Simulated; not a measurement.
C3H6NO, charge -1, singlet, geometry from GFN2-xTB (a state made from the parent by changing its charge) (a gas-phase anion, which may not be bound at this level). Base run: the program with CCSD/6-311G**.

The input:
Input:
```yaml
crystal:
  periodic: [false, false, false]
  atoms:
    - {symbol: C, position_ang: [1.68678221, 0.21314574, 0.65916196]}
    - {symbol: N, position_ang: [0.86604751, 0.17831279, -0.50906483]}
    - {symbol: C, position_ang: [-0.41382193, -0.03249185, -0.40533922]}
    - {symbol: C, position_ang: [-1.05535218, -0.24901180, 1.01067018]}
    - {symbol: O, position_ang: [-1.19631131, -0.07727403, -1.37673486]}
    - {symbol: H, position_ang: [2.71967442, 0.40255005, 0.33823594]}
    - {symbol: H, position_ang: [1.41786124, 1.01337408, 1.37726262]}
    - {symbol: H, position_ang: [1.69410002, -0.73363008, 1.23528212]}
    - {symbol: H, position_ang: [-2.12635481, -0.40896430, 0.89505727]}
    - {symbol: H, position_ang: [-0.88923513, 0.62520468, 1.64312005]}
    - {symbol: H, position_ang: [-0.61353639, -1.11838423, 1.50141710]}
basis:
  gaussian:
    orbitals: 6-311G__.json
total_charge: -1
magnetization: {spin_polarized: false}
correlation: {method: ccsd}
```
The basis file holds 6-311G** in the JSON format of the Basis Set Exchange.

The base was run again with changes. Order these runs by total energy, lowest first: electrons = all | method = rpa | reference functional = pbe0 | method = ccsd_t | method = mp2 | method = bccd.

electrons = all (ΔE vs base (kcal/mol) -60.90), method = rpa (ΔE vs base (kcal/mol) -45.25), method = ccsd_t (ΔE vs base (kcal/mol) -20.72), method = bccd (ΔE vs base (kcal/mol) 1.40), reference functional = pbe0 (ΔE vs base (kcal/mol) 3.40), method = mp2 (ΔE vs base (kcal/mol) 21.23)

A gas-phase anion may not be bound at this level; its values then depend on the basis.
